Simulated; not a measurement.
Reactions of `C[SiH](F)[SiH2]S`.

Isolated molecules relaxed with PBE0-D4/def2-TZVP; ΔE leaves out vibrations. CCSD(T)/CBS adds triple-zeta CCSD(T) − MP2 to the extrapolated MP2 energy (def2 sets, frozen cores). This one scheme is used for every species. For Br outer-core shells are correlated without core-valence functions, which leaves a few kJ/mol of doubt a bond. Scalar relativity is left out up to krypton. One conformer a species, not always the lowest.

(1) Order these by ΔE at CCSD(T)/CBS, lowest first. (Estimate.)
A. `C[SiH](F)[SiH2]S` + HCl → `C[SiH](F)[SiH2]Cl` + H₂S
B. `C[SiH](F)[SiH2]S` → `C[Si]F` + `[SiH3]S`
C. `C[SiH](F)[SiH2]S` + CH₃OH → `CO[SiH2]S` + `C[SiH2]F`
D. `C[SiH](F)[SiH2]S` + H₂O → `C[SiH](F)[SiH2]O` + H₂S
E. `C[SiH](F)[SiH2]S` + NH₃ → `C[SiH](F)[SiH2]N` + H₂S
F. `C[SiH](F)[SiH2]S` + `CSS` → `C[SiH](F)S` + `CS[SiH2]S`
G. `C[SiH](F)[SiH2]S` + PH₃ → `C[SiH](F)P` + `[SiH3]S`
H. `C[SiH](F)[SiH2]S` + HBr → `C[SiH](F)Br` + `[SiH3]S`

Largest T1 diagnostic: 0.014, for `C[Si]F`.

Answers

(1) F (-1.79 eV), H (-1.19 eV), C (-1.09 eV), A (-0.38 eV), G (-0.29 eV), D (-0.19 eV), E (+0.21 eV), B (+1.94 eV).

Wall-clock times of runs on species here: PBE0-D4/def2-TZVP vibrational analysis (19 runs), 0.8 s to 11 min each. They ran on 2 to 4 threads of various AMD EPYC, Arm Neoverse and Intel Xeon processors (where recorded), plus one NVIDIA H100 GPU for one of the runs. Some shared hosts and GPUs; development build.
